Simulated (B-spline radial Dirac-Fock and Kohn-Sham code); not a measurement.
Photoelectron lines of Ge⁷⁺ at 1050 eV

System: Ge⁷⁺, [Ar] 3d7.

Calculated with a radial finite-basis atomic code, using Dirac-Hartree-Slater photoionisation with all multipoles and Dirac-Fock thresholds. The asymmetry parameter β is from the dipole term alone. Kinetic energies are from the vacuum level. Open shells are spread statistically over j, without multiplet splitting.

```
subshell  electrons  binding (eV)  kinetic (eV)  σ (kb)     β
      3s          2         334.4         715.6    34.4  2.00
   3p1/2          2         276.3         773.7    40.0  1.61
   3p3/2          4         271.6         778.4    78.3  1.62
   3d3/2        2.8         178.2         871.8    21.8  1.17
   3d5/2        4.2         177.5         872.5    32.0  1.15
```

Branching ratios of the spin-orbit partners (statistical value in brackets): 3p 1.96 (2.00), 3d 1.47 (1.50).

Run: 2.9 s of CPU time on 1 thread of Neoverse-N1 (shared host), peak memory 0.31 GiB.
